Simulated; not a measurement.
Polarisability of the argon ion Ar8+, [Ne], at imaginary frequency. All-electron calculation, non-relativistic Kohn-Sham, LDA (Slater exchange, Perdew-Wang correlation), spin-polarised, spherical densities, point nucleus. Program: a radial shooting solver on a logarithmic mesh with Libxc functionals. Response by self-consistent Sternheimer equations with the Hartree and adiabatic LDA kernel.

w (hartree),alpha1(iw) (bohr^3),alpha2(iw) (bohr^5)
0.00266,0.03846,0.01160
0.0143,0.03846,0.01160
0.0360,0.03846,0.01160
0.0697,0.03846,0.01160
0.118,0.03845,0.01160
0.186,0.03845,0.01159
0.280,0.03844,0.01159
0.413,0.03841,0.01159
0.605,0.03837,0.01157
0.892,0.03826,0.01154
1.35,0.03800,0.01147
2.12,0.03734,0.01130
3.59,0.03541,0.01079
6.94,0.02927,0.009124
17.5,0.01376,0.004548

Static values: alpha1 = 0.03846 bohr^3 (0.005699 angstrom^3; uncoupled 0.04205), alpha2 = 0.01160 bohr^5, alpha3 = 0.005430 bohr^7. C6 = 0.01435, C8 = 0.02246, triple-dipole C9 = 0.0004046 atomic units. One-pole (London) frequency 4 C6 / (3 alpha1^2) = 12.939 hartree, against 14.506 for minus the highest occupied eigenvalue. The dipole shielding factor is 0.556, as the force sum rule N/Z = 0.556 demands.

Run time: the calculation behind this needed 0.27 s of wall time on one thread (processor not recorded).
